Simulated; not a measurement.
All-electron atom: Cd V in [Kr] 4d8 (the NIST ground configuration). Calculated with a radial shooting solver on a logarithmic mesh with Libxc functionals: scalar-relativistic Kohn-Sham, PBEsol, spin-polarised, spherical densities, finite nucleus; open shells are filled with parallel spins first (spin-orbit coupling, left out, can overturn this in heavy ions); Fermi nuclear charge, rms radius 4.6087 fm.

Local quantities along the radius. ELF = 1/(1 + alpha^2) is the electron localisation function; alpha = (tau - tau_W)/tau_unif compares the Pauli kinetic energy density with that of the uniform gas (summed over spins); -r V(r) is the screened charge that the Kohn-Sham potential of spin up presents (atomic units); s = |grad rho|/(2 (3 pi^2)^(1/3) rho^(4/3)) is the reduced gradient. tau is taken from the large components.

| r (bohr) | ELF | alpha | -r V(r) | s |
|---|---|---|---|---|
| 0.001831 | 0.999 | 0.02324 | 47.59 | 0.5933 |
| 0.002097 | 0.999 | 0.02371 | 47.53 | 0.5699 |
| 0.002403 | 0.999 | 0.02438 | 47.46 | 0.5505 |
| 0.002775 | 0.999 | 0.02533 | 47.37 | 0.5339 |
| 0.003179 | 0.999 | 0.02651 | 47.27 | 0.5216 |
| 0.003672 | 0.999 | 0.02812 | 47.15 | 0.5121 |
| 0.004207 | 0.999 | 0.03008 | 47.03 | 0.5062 |
| 0.004819 | 0.999 | 0.03257 | 46.88 | 0.5032 |
| 0.005566 | 0.999 | 0.03596 | 46.70 | 0.5032 |
| 0.006377 | 0.998 | 0.04013 | 46.51 | 0.5063 |
| 0.007364 | 0.998 | 0.04591 | 46.28 | 0.5128 |
| 0.008437 | 0.997 | 0.05320 | 46.03 | 0.5223 |
| 0.009666 | 0.996 | 0.06299 | 45.75 | 0.5353 |
| 0.01116 | 0.994 | 0.07737 | 45.41 | 0.5532 |
| 0.01279 | 0.991 | 0.09660 | 45.05 | 0.5741 |
| 0.01477 | 0.984 | 0.1262 | 44.62 | 0.6009 |
| 0.01692 | 0.973 | 0.1679 | 44.17 | 0.6301 |
| 0.01939 | 0.950 | 0.2306 | 43.66 | 0.6623 |
| 0.02239 | 0.900 | 0.3333 | 43.06 | 0.6965 |
| 0.02565 | 0.811 | 0.4826 | 42.42 | 0.7229 |
| 0.02963 | 0.661 | 0.7160 | 41.68 | 0.7324 |
| 0.03394 | 0.497 | 1.006 | 40.90 | 0.7079 |
| 0.03889 | 0.371 | 1.303 | 40.05 | 0.6367 |
| 0.04491 | 0.315 | 1.475 | 39.06 | 0.5159 |
| 0.05145 | 0.339 | 1.396 | 38.05 | 0.3948 |
| 0.05942 | 0.440 | 1.128 | 36.91 | 0.3078 |
| 0.06808 | 0.574 | 0.8614 | 35.73 | 0.2838 |
| 0.07799 | 0.689 | 0.6721 | 34.47 | 0.3071 |
| 0.09007 | 0.752 | 0.5735 | 33.03 | 0.3643 |
| 0.1032 | 0.752 | 0.5747 | 31.59 | 0.4337 |
| 0.1182 | 0.681 | 0.6839 | 30.06 | 0.5018 |
| 0.1365 | 0.523 | 0.9550 | 28.37 | 0.5406 |
| 0.1564 | 0.366 | 1.317 | 26.70 | 0.4998 |
| 0.1807 | 0.308 | 1.500 | 24.88 | 0.3652 |
| 0.207 | 0.385 | 1.265 | 23.17 | 0.2446 |
| 0.2371 | 0.551 | 0.9019 | 21.43 | 0.2156 |
| 0.2739 | 0.704 | 0.6484 | 19.61 | 0.2738 |
| 0.3138 | 0.767 | 0.5509 | 17.92 | 0.3769 |
| 0.3624 | 0.749 | 0.5783 | 16.20 | 0.5189 |
| 0.4151 | 0.619 | 0.7841 | 14.67 | 0.6672 |
| 0.4756 | 0.360 | 1.333 | 13.20 | 0.7542 |
| 0.5493 | 0.189 | 2.069 | 11.73 | 0.6013 |
| 0.6293 | 0.248 | 1.740 | 10.52 | 0.3143 |
| 0.7268 | 0.525 | 0.9514 | 9.328 | 0.2209 |
| 0.8327 | 0.723 | 0.6195 | 8.275 | 0.2981 |
| 0.954 | 0.773 | 0.5422 | 7.339 | 0.4274 |
| 1.102 | 0.740 | 0.5920 | 6.511 | 0.5902 |
| 1.262 | 0.649 | 0.7359 | 5.899 | 0.7769 |
| 1.458 | 0.490 | 1.021 | 5.412 | 1.036 |
| 1.67 | 0.311 | 1.490 | 5.066 | 1.381 |
| 1.913 | 0.158 | 2.310 | 4.794 | 1.895 |
| 2.21 | 0.061 | 3.937 | 4.582 | 2.765 |
| 2.532 | 0.020 | 7.062 | 4.474 | 4.169 |
| 2.924 | 0.005 | 14.71 | 4.400 | 6.932 |
| 3.35 | 0.001 | 33.95 | 4.302 | 12.16 |
| 3.838 | 0.000 | 93.07 | 4.193 | 23.30 |
| 4.432 | 0.000 | 337.5 | 4.103 | 51.72 |

On this mesh the ELF has minima near r = 0.045, 0.18, 0.55 bohr, which separate the shells, and maxima near 0.090 (0.75), 0.31 (0.77), 0.95 (0.77).

The calculation behind this took 0.25 s (wall time) on one thread (processor not recorded).
